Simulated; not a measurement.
H3AlB, SMILES `[BH2][AlH-]` (lower singlet) (charge -1, multiplicity 1). This singlet lies 0.18 eV below the relaxed triplet at the level frozen-core fic-MRCISD+Q@CASSCF(2e,2o)/aug-cc-pVTZ.

Cartesian coordinates (Å):
SMILES: [BH2][AlH-]
```xyz
5

B     -0.7524     0.0261    -0.0605
Al     1.1886    -0.1324     0.5948
H     -1.4600    -0.9516    -0.2019
H     -1.4040     1.0318     0.1423
H      2.4279     0.0261    -0.4747
```
Charge -1, spin multiplicity 1.

The restricted HF start is unstable towards unrestricted orbitals.

Problem. Give the natural occupations of the active orbitals, the CASSCF energy and the corrected energy for frozen-core SC-NEVPT2@CASSCF(2e,2o)/aug-cc-pVTZ // B3LYP-D3(BJ)/def2-TZVPD.

Solution. 
```
Property                    Value
-------------------  ------------
natural occupations    1.86, 0.14
CASSCF energy        -268.2991 Ha
corrected energy     -268.4913 Ha
```
